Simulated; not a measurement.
Q: Coulomb parameter of the 4d shell of the niobium ion Nb2+ in the model configuration [Kr] 4d2 5p1, as a second difference U = [E(n + 1) + E(n - 1) - 2 E(n)] / (1)^2 with all orbitals relaxed. "Bare": the charge of the atom changes with n. "Screened": the 5p shell takes up the change at fixed total charge, which measures U(4d,4d) + U(5p,5p) - 2 U(4d,5p). Calculated with a radial shooting solver on a logarithmic mesh with Libxc functionals: Dirac Kohn-Sham, PBE, spin-unpolarised, spherical densities, finite nucleus; open shells are shared between the two j in proportion to 2j + 1; Fermi nuclear charge, rms radius 4.324 fm. Estimate both.

A: U(bare) = 11.125 eV, U(screened by 5p) = 2.037 eV.

Run times: 5 timed runs behind this took 0.22 to 0.26 s of wall time each (median 0.24 s), on one thread (processor not recorded).
